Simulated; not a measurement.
Values are calculated unless marked as measured or tabulated.
Cu IV, configuration [Ar] 3d8. Code: a radial shooting solver on a logarithmic mesh with Libxc functionals. Model: non-relativistic Kohn-Sham, PBE, spin-unpolarised, spherical densities, point nucleus.

Normalised radial functions P(r) = r R(r), r in bohr:

r	1s	2s	2p
0.004485	1.2097	0.3696	0.0134
0.005701	1.4846	0.4530	0.0213
0.007247	1.8045	0.5495	0.0336
0.009213	2.1670	0.6575	0.0528
0.01171	2.5627	0.7731	0.0823
0.01489	2.9719	0.8877	0.1271
0.01878	3.3500	0.9845	0.1913
0.02387	3.6774	1.0491	0.2877
0.03035	3.8808	1.0486	0.4245
0.03858	3.8964	0.9469	0.6117
0.04904	3.6732	0.7074	0.8558
0.06234	3.1978	0.3052	1.1539
0.07862	2.5429	-0.2337	1.4751
0.09995	1.7727	-0.8924	1.7994
0.1271	1.0550	-1.5389	2.0482
0.1615	0.5144	-2.0110	2.1399
0.2053	0.1950	-2.1585	2.0118
0.261	0.0538	-1.9264	1.6615
0.3318	0.0100	-1.4113	1.1706
0.4185	0.0012	-0.8445	0.6945
0.532	0.0001	-0.3833	0.3210
0.6763	0.0000	-0.1268	0.1110
0.8597	0.0000	-0.0285	0.0269
1.093	0.0000	-0.0040	0.0042
1.389	0.0000	-0.0003	0.0004
1.752	0.0000	0.0000	0.0000
2.228	0.0000	0.0000	0.0000
2.832	0.0000	0.0000	0.0000

1s: eigenvalue -8793.3 eV, 0 radial nodes, <r> = 0.0529 bohr, 90 % of the charge inside 0.0942 bohr. 2s: eigenvalue -1087.3 eV, 1 radial node at r = 0.0716 bohr, <r> = 0.239 bohr, 90 % of the charge inside 0.369 bohr. 2p: eigenvalue -959.03 eV, 0 radial nodes, <r> = 0.208 bohr, 90 % of the charge inside 0.339 bohr.

The run behind this took 0.09 s of wall time on one thread (processor not recorded).
